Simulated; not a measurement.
The numbers below are computed, except where a source is named.
Ba III, configuration [Kr] 4d10 5s2 5p5.5 6p0.5 (fractional occupations, a model configuration).

Level of theory: scalar-relativistic Kohn-Sham, r2SCAN, spin-unpolarised, spherical densities, finite nucleus; meta-GGA in the generalised Kohn-Sham scheme; Fermi nuclear charge, rms radius 4.8378 fm (a radial shooting solver on a logarithmic mesh with Libxc functionals).

Energy parts (eV):
| part | energy |
|---|---|
| total | -221372.37 |
| kinetic | 233692.12 |
| electron-nucleus | -534767.17 |
| Hartree | 85079.71 |
| exchange-correlation | -5377.03 |

Orbitals (lengths in bohr, moments of r in powers of bohr; <r^-3> diverges for s and p1/2):
orbital  occ.  eigenvalue (eV)      <r^4>  <r^-3>   <1/r>      <r>
1s          2        -37336.39  2.078e-06       -   60.69  0.02558
2s          2        -5933.306  0.0003469       -   13.97   0.1097
2p          6        -5318.963  0.0002530    7027   13.27  0.09620
3s          2        -1272.119    0.01429       -   5.059   0.2914
3p          6        -1073.974    0.01499    1388   4.793   0.2895
3d         10        -786.5252    0.01274   189.8   4.535   0.2666
4s          2        -265.0416     0.3828       -   2.078   0.6743
4p          6        -200.7479     0.5083   286.7   1.916   0.7155
4d         10        -107.0643     0.9113   31.80   1.654   0.8000
5s          2         -49.6447      12.88       -  0.8067    1.628
5p        5.5         -33.9015      23.07   40.65  0.6951    1.866
5d          0         -14.1950      121.1   2.703  0.4785    2.703
6s          0         -12.9459      473.6       -  0.3139    4.048
6p        0.5          -9.8453      936.1   5.280  0.2557    4.846

The highest occupied level is 6p at -9.845 eV. The configuration is held as typed, so some empty levels lie below it. The electron density at the nucleus is 3.342e+05 e/bohr^3 (large components only). The density falls to 0.001 e/bohr^3 at r = 4.04 bohr.

Cost: the calculation behind this took 0.15 s of wall time on one thread (processor not recorded).
